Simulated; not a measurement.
Results of a calculation; reference values are marked as such.
Ta3+, configuration [Kr] 4d10 4f14 5s2 5p5.75 5d2 6p0.25 (fractional occupations, a model configuration).

Code: a radial shooting solver on a logarithmic mesh with Libxc functionals. Model: Dirac Kohn-Sham, PBE, spin-unpolarised, spherical densities, finite nucleus; open shells fill j = l - 1/2 first; Fermi nuclear charge, rms radius 5.3507 fm.

Energy parts (Ry):
| part | energy |
|---|---|
| total | -31243.0103 |
| kinetic | 35057.8259 |
| electron-nucleus | -77759.0005 |
| Hartree | 12091.0971 |
| exchange-correlation | -632.9328 |

Orbitals (lengths in bohr, moments of r in powers of bohr):
orbital  occ.  eigenvalue (Ry)      <r>  small-component weight
1s1/2       2        -4945.296  0.01867                7.56e-02
2s1/2       2        -850.9497  0.07835                1.71e-02
2p1/2       2        -813.4985  0.06487                1.72e-02
2p3/2       4        -720.1441  0.07271                1.55e-02
3s1/2       2        -196.6109   0.2043                5.61e-03
3p1/2       2        -179.9307   0.1942                5.55e-03
3p3/2       4        -159.8329   0.2088                5.09e-03
3d3/2       4        -131.6158   0.1829                4.97e-03
3d5/2       6        -127.2379   0.1874                4.84e-03
4s1/2       2        -41.82373   0.4587                1.84e-03
4p1/2       2        -34.94082   0.4645                1.75e-03
4p3/2       4        -30.31446   0.4975                1.57e-03
4d3/2       4        -18.99288   0.5165                1.38e-03
4d5/2       6        -18.14296   0.5279                1.33e-03
4f5/2       6         -4.07586   0.6310                9.15e-04
4f7/2       8         -3.92975   0.6414                8.94e-04
5s1/2       2         -7.51567    1.096                4.02e-04
5p1/2       2         -5.50497    1.206                3.30e-04
5p3/2    3.75         -4.84392    1.304                2.85e-04
5d3/2       2         -2.24852    1.796                1.48e-04
5d5/2       0         -2.18629    1.841                1.41e-04
6p1/2    0.25         -1.58509    3.098                5.93e-05
6p3/2       0         -1.48570    3.287                5.41e-05

The highest occupied level is 6p1/2 at -21.566 eV. The configuration is held as typed, so some empty levels lie below it. The density falls to 0.001 e/bohr^3 at r = 3.60 bohr.

The run behind this needed 0.17 s on one thread of Arm Neoverse V2. The host was shared with other jobs.
